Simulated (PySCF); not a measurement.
## Computed structure and properties of [Hf(CN)2]2+

System: [Hf(CN)2]2+ (singlet); start: template (C2v). Method: PySCF 2.14.0, RKS PBE0, Hf def2-SVP with ECP60, C def2-SVP, N def2-SVP; non-relativistic Hamiltonian with scalar-relativistic core potentials where named; density fitting; no spin-orbit coupling.

Input of the relaxation:

```python
mol = gto.M(atom='''
Hf     0.00000     0.00000    -0.25782
C      1.99440    -0.00000     0.63468
N      3.06230    -0.00000     1.11268
C     -1.99440     0.00000     0.63468
N     -3.06230     0.00000     1.11268''',
    basis={'Hf': 'def2-SVP', 'C': 'def2-SVP', 'N': 'def2-SVP'},
    ecp={'Hf': 'def2-SVP'},
    charge=2, spin=0)
mf = dft.RKS(mol, xc='PBE0')
mf.grids.atom_grid = (50, 194)
mf = mf.density_fit()  # fitting sets: Hf def2-universal-JKFIT, C def2-universal-JKFIT, N def2-universal-JKFIT
mf.conv_tol = 1e-08; mf.max_cycle = 55
mf.kernel(dm0)  # dm0: converged density of the start geometry
# quasi-Newton relaxation in Cartesian coordinates to a largest gradient under 0.00045 Eh/bohr, steps kept in the point group
```

Run from Python with OMP_NUM_THREADS=2; the lines above give its settings. Where DIIS fails, smearing, a level shift and second-order steps follow.
It took 28 s on 2 threads of INTEL(R) XEON(R) PLATINUM 8581C CPU @ 2.10GHz (Emerald Rapids), on a shared host, from the converged density of the start.

Course of the relaxation:

| step | energy above end (eV) | largest force component within the symmetry (eV/Å) |
| --- | --- | --- |
| 0 | 0.7415 | 3.086 |
| 1 | 0.4434 | 1.521 |
| 2 | 0.1859 | 0.977 |
| 3 | 0.0620 | 0.305 |
| 4 | 0.0290 | 0.295 |
| 5 | 0.0228 | 0.129 |
| 6 | 0.0180 | 0.230 |
| 7 | 0.0129 | 0.453 |
| 8 | 0.0076 | 0.490 |
| 9 | 0.0019 | 0.102 |
| 10 | 0.0016 | 0.314 |
| 11 | 0.0004 | 0.044 |
| 12 | 0.0002 | 0.018 |
| 13 | 0.0000 | 0.033 |
| 14 | 0.0000 | 0.005 |

Relaxed geometry (C2v):

```xyz
5

Hf    0.0000    0.0000   -0.7479
C     1.5302    0.0000    0.6181
N     2.4364    0.0000    1.3743
C    -1.5302    0.0000    0.6181
N    -2.4364    0.0000    1.3743
```

```csv
contact,Å
Hf1–C2 (CN),2.051
Hf1–C4 (CN),2.051
```

On the finer grid (75, 302):

```
HOMO                                                          : -20.59 eV
LUMO                                                          : -16.14 eV
Dipole about the centre of mass                               : 4.82 D
Set of Mulliken populations of Hf1 outside the core potential : s 2.33, p 6.07, d 1.55, f 0.06
D3(BJ) dispersion energy (not in the energies)                : -0.125 eV
```

| atom | Mulliken (e) | Löwdin (e) | spin (e) |
| --- | --- | --- | --- |
| Hf1 | 1.99 | 1.57 | 0.00 |
| C2 | -0.24 | -0.12 | 0.00 |
| N3 | 0.25 | 0.33 | 0.00 |
| C4 | -0.24 | -0.12 | 0.00 |
| N5 | 0.25 | 0.33 | 0.00 |

On the grid (50, 194), as all that follows. Harmonic modes: a minimum; lowest 67 cm⁻¹ (negative: unstable), highest 2216 cm⁻¹, zero-point energy 0.386 eV.

Taking off one CN (charge -1, singlet; the rest: singlet) in vacuum, both parts rigid, costs 22.42 eV; the small basis without counterpoise inflates it. Most of it is the attraction of opposite charges; other ways to part are cheaper, and one spin state was tried for the rest.

Rigid scan of CN along the line from its metal:

```csv
distance to C2 (Å),energy (eV)
1.75,1.554
1.85,0.597
1.95,0.130
2.05,0.000
2.15,0.099
2.25,0.348
2.45,1.089
```

One start shape was tried, so this needn't be the lowest isomer.
